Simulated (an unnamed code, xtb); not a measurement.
One start relaxed at several levels (xtb for GFN2-xTB, else the unnamed code in def2-SVP; the unnamed code runs restricted): Si(OAc)4 (intended: SMILES CC(=O)O[Si](OC(C)=O)(OC(C)=O)OC(C)=O), reference geometry (rough xTB geometry).

```xyz
29

C     -3.3663    -1.3663    -0.1506
C     -2.1067    -0.8782     0.4851
O     -1.6832    -1.2019     1.5550
O     -1.4639     0.0080    -0.3134
Si     0.1102     0.4464    -0.3035
O      0.2840     1.9230    -0.9569
C     -0.2611     3.0776    -0.5238
C      0.1611     4.2300    -1.3825
O     -0.9794     3.1338     0.4272
O      0.9890    -0.4557    -1.3379
C      0.8968    -1.7928    -1.5441
C      2.2312    -2.3885    -1.8434
O     -0.1442    -2.3753    -1.4749
O      0.7431     0.4108     1.2007
C      1.2564    -0.6561     1.8684
C      1.0583    -0.5288     3.3391
O      1.7935    -1.5576     1.2950
H     -3.0872    -1.9962    -0.9949
H     -3.9448    -1.9440     0.5637
H     -3.9439    -0.5258    -0.5263
H     -0.3547     5.1339    -1.0769
H      1.2360     4.3650    -1.2836
H     -0.0524     4.0011    -2.4232
H      2.1192    -3.3689    -2.2940
H      2.8055    -1.7232    -2.4802
H      2.7461    -2.4846    -0.8878
H     -0.0078    -0.6595     3.5303
H      1.6254    -1.2927     3.8621
H      1.3398     0.4663     3.6716
```
Charge 0, spin multiplicity 1.

PBE started from a stationary point reached with GFN2-xTB; PBE0 started from a stationary point reached with GFN2-xTB. Bonds are judged by distance (1.2 times the sum of covalent radii, 1.32 for bridging hydrogen, 1.5 where pieces are held stiffly; atoms across a flat four-ring of two O, N, S or halogen bridges, and doubly bridged s-block atoms, are not joined).

```csv
level,first stationary point,lowering from it (kcal/mol),final structure,point group,C–C bonds (Å),C–O bonds (Å),O–Si bonds (Å),lowest mode (cm⁻¹),"rough cost (core-s, shared machine)"
GFN2-xTB,minimum,0.0,same bonds,C1,1.490 to 1.499,1.194 to 1.360,1.625 to 1.631,26,-
PBE,minimum,0.0,same bonds,C1,1.502 to 1.506,1.210 to 1.384,1.673 to 1.684,31,2000 (from a pre-relaxed start)
PBE0,minimum,0.0,same bonds,C1,…,…,…,33,7000 (from a pre-relaxed start)
```

Problem. Estimate the withheld PBE0 entries.

Solution. 
- PBE0, C–C bonds (Å): 1.492 to 1.496
- PBE0, C–O bonds (Å): 1.198 to 1.363
- PBE0, O–Si bonds (Å): 1.654 to 1.665

GFN2-xTB: Another start of this set ends 1.59 kcal/mol lower at this level (same bonds; that end against this one: sorted bond angles differing by up to 9°; C–O–Si–O torsions 27/88° against 39/41/60/64/84°; D2).
PBE: Another start of this set ends 1.27 kcal/mol lower at this level (same bonds; that end against this one: another conformation, C–O–Si–O torsions 41/74° against 37/41/42/61/63/87°; D2).
PBE0: Another start of this set ends 1.28 kcal/mol lower at this level (same bonds; that end against this one: another conformation, C–O–Si–O torsions 40/76° against 37/41/61/63/86°; D2).
